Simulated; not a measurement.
The nobelium ion No2+, 100 electrons, occupied as [Rn] 5f14. Calculated with a radial shooting solver on a logarithmic mesh with Libxc functionals: scalar-relativistic Kohn-Sham, PBE, spin-polarised, spherical densities, finite nucleus; Fermi nuclear charge, rms radius 5.9 fm (estimated from 0.836 A^(1/3) + 0.57 fm).

Normalised radial functions P(r) = r R(r), r in bohr:

| r | 5d | 6s | 5f |
|---|---|---|---|
| 0.0007631 | 0.0000 | 0.0827 | 0.0000 |
| 0.0008813 | 0.0000 | 0.0897 | 0.0000 |
| 0.001026 | 0.0001 | 0.0974 | 0.0000 |
| 0.001185 | 0.0001 | 0.1050 | 0.0000 |
| 0.001368 | 0.0001 | 0.1127 | 0.0000 |
| 0.00158 | 0.0002 | 0.1205 | 0.0000 |
| 0.00184 | 0.0002 | 0.1285 | 0.0000 |
| 0.002125 | 0.0003 | 0.1356 | 0.0000 |
| 0.002454 | 0.0005 | 0.1421 | 0.0000 |
| 0.002857 | 0.0007 | 0.1478 | 0.0000 |
| 0.003299 | 0.0011 | 0.1516 | 0.0000 |
| 0.00381 | 0.0016 | 0.1533 | 0.0000 |
| 0.004436 | 0.0023 | 0.1523 | 0.0000 |
| 0.005123 | 0.0034 | 0.1477 | 0.0000 |
| 0.005916 | 0.0049 | 0.1390 | 0.0000 |
| 0.006832 | 0.0070 | 0.1253 | 0.0001 |
| 0.007954 | 0.0103 | 0.1047 | 0.0001 |
| 0.009186 | 0.0147 | 0.0788 | 0.0002 |
| 0.01061 | 0.0210 | 0.0465 | 0.0003 |
| 0.01235 | 0.0303 | 0.0056 | 0.0006 |
| 0.01426 | 0.0426 | -0.0385 | 0.0009 |
| 0.01647 | 0.0593 | -0.0856 | 0.0015 |
| 0.01918 | 0.0833 | -0.1353 | 0.0026 |
| 0.02215 | 0.1134 | -0.1775 | 0.0042 |
| 0.02558 | 0.1521 | -0.2090 | 0.0068 |
| 0.02954 | 0.2005 | -0.2233 | 0.0109 |
| 0.03439 | 0.2625 | -0.2124 | 0.0177 |
| 0.03971 | 0.3303 | -0.1723 | 0.0274 |
| 0.04586 | 0.4035 | -0.1015 | 0.0418 |
| 0.05339 | 0.4791 | 0.0017 | 0.0641 |
| 0.06166 | 0.5382 | 0.1140 | 0.0940 |
| 0.07121 | 0.5704 | 0.2201 | 0.1344 |
| 0.0829 | 0.5562 | 0.2967 | 0.1901 |
| 0.09574 | 0.4798 | 0.3080 | 0.2557 |
| 0.1106 | 0.3310 | 0.2415 | 0.3315 |
| 0.1277 | 0.1110 | 0.0978 | 0.4120 |
| 0.1487 | -0.1762 | -0.1078 | 0.4912 |
| 0.1717 | -0.4569 | -0.2982 | 0.5461 |
| 0.1983 | -0.6854 | -0.4164 | 0.5642 |
| 0.2308 | -0.7978 | -0.3996 | 0.5245 |
| 0.2666 | -0.7287 | -0.2292 | 0.4179 |
| 0.3079 | -0.4718 | 0.0541 | 0.2411 |
| 0.3584 | -0.0327 | 0.3753 | -0.0108 |
| 0.4139 | 0.4603 | 0.5798 | -0.2861 |
| 0.478 | 0.9213 | 0.5919 | -0.5624 |
| 0.5521 | 1.2512 | 0.3817 | -0.8014 |
| 0.6427 | 1.3906 | -0.0248 | -0.9774 |
| 0.7422 | 1.3234 | -0.4679 | -1.0543 |
| 0.8572 | 1.1140 | -0.8418 | -1.0459 |
| 0.9979 | 0.8225 | -1.0671 | -0.9638 |
| 1.152 | 0.5522 | -1.0951 | -0.8416 |
| 1.331 | 0.3325 | -0.9745 | -0.7001 |
| 1.549 | 0.1720 | -0.7545 | -0.5501 |
| 1.789 | 0.0812 | -0.5260 | -0.4198 |
| 2.067 | 0.0335 | -0.3265 | -0.3077 |
| 2.387 | 0.0118 | -0.1794 | -0.2161 |
| 2.779 | 0.0033 | -0.0827 | -0.1415 |
| 3.209 | 0.0008 | -0.0342 | -0.0897 |
| 3.706 | 0.0002 | -0.0120 | -0.0532 |
| 4.314 | 0.0000 | -0.0032 | -0.0279 |
| 4.982 | 0.0000 | -0.0007 | -0.0137 |

5d: eigenvalue -161.68 eV, 2 radial nodes at r = 0.136, 0.362 bohr, <r> = 0.716 bohr, 90 % of the charge inside 1.04 bohr. 6s: eigenvalue -78.870 eV, 5 radial nodes at r = 0.0126, 0.0533, 0.138, 0.300, 0.637 bohr, <r> = 1.21 bohr, 90 % of the charge inside 1.72 bohr. 5f: eigenvalue -20.946 eV, 1 radial node at r = 0.356 bohr, <r> = 1.05 bohr, 90 % of the charge inside 1.69 bohr.

The calculation behind this took 0.48 s (wall time) on one thread (processor not recorded).
